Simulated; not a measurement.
Cartesian coordinates in Å:
```
C -0.324 -2.489 0.301
N -0.520 -1.272 0.453
Al -0.763 0.451 0.631
Si 0.748 1.887 -0.648
H -0.827 -3.075 -0.484
H 0.365 -3.061 0.942
H -1.929 0.909 1.598
H -0.003 2.772 -1.585
H 1.537 2.783 0.247
H 1.717 1.095 -1.456
```

Charge 0, multiplicity 1.

**Question.** List the r2SCAN/def2-TZVPP orbital energies in eV (the Gaussian-basis code of the program). (An estimate is asked.)

**Answer.** The program gave: Occupied: -1790.51, -1516.81, -385.17, -274.75, -141.02, -110.34, -95.88, -95.88, -95.86, -70.65, -70.48, -70.44, -23.48, -15.85, -13.50, -12.15, -11.90, -9.17, -8.73, -8.61, -8.50, -6.66, -5.85. Lowest empty: -1.93, -1.70, -0.26, 0.25, 1.02, 1.33, 1.72, 2.28.
